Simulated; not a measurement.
Dynamic dipole polarisability and lines of the lead ion Pb4+, [Xe] 4f14 5d10. Method: scalar-relativistic Kohn-Sham, LDA (Slater exchange, Perdew-Wang correlation), spin-polarised, spherical densities, finite nucleus; Fermi nuclear charge, rms radius of each element as measured or else 0.836 A^(1/3) + 0.57 fm; computed with a radial shooting solver on a logarithmic mesh with Libxc functionals. Time-dependent linear response with the Hartree and adiabatic LDA kernel, continuum included through the Sternheimer equations, no spin-orbit coupling, so fine structure and intercombination lines are absent. Lines are the poles of the dipole polarisability below minus the highest occupied eigenvalue, found on a grid refined at the orbital gaps; the lowest seven at most are given, and weak or close lines can be missed. The first line takes the name of the lowest orbital gap if no other gap lies below it; otherwise a line is named after a gap within 0.6 % of it, if that gap stands alone.

photon energy (eV),alpha (bohr^3)
0,3.849
3.051,3.870
7.118,3.972
11.186,4.180
15.253,4.561
19.321,5.317
23.388,7.496
27.456,-53.46
31.523,1.024
35.591,3.465
39.658,5.706
43.726,12.93
47.794,-8.676
51.861,13.02
55.929,-5.909
59.996,1.829

Lines (eV, oscillator strength): 27.201 (45.58 nm, 5d-6p), f = 1.08; 44.872 (27.63 nm, unassigned), f = 0.251; 46.223 (26.82 nm, unassigned), f = 2.48; 52.370 (23.67 nm, unassigned), f = 1.07; 55.415 (22.37 nm, unassigned), f = 0.576; 57.204 (21.67 nm, unassigned), f = 0.351. Higher lines, where found, are left out when the end of the mesh affects them. Those listed give 66 % of the static polarisability (sum of f/w^2). Orbital energy gaps for comparison: 5d-6p 26.201 eV; 5d-5f 43.641 eV; 5d-7p 44.995 eV; 5d-6f 51.218 eV; 5d-8p 51.765 eV. At laser wavelengths: 1550 nm 3.850, 1064 nm 3.852, 780 nm 3.855, 532 nm 3.861, 355 nm 3.877, 266 nm 3.900, 193 nm 3.948 bohr^3.

Cost: the run behind this needed 18 s of wall time on one thread (processor not recorded).
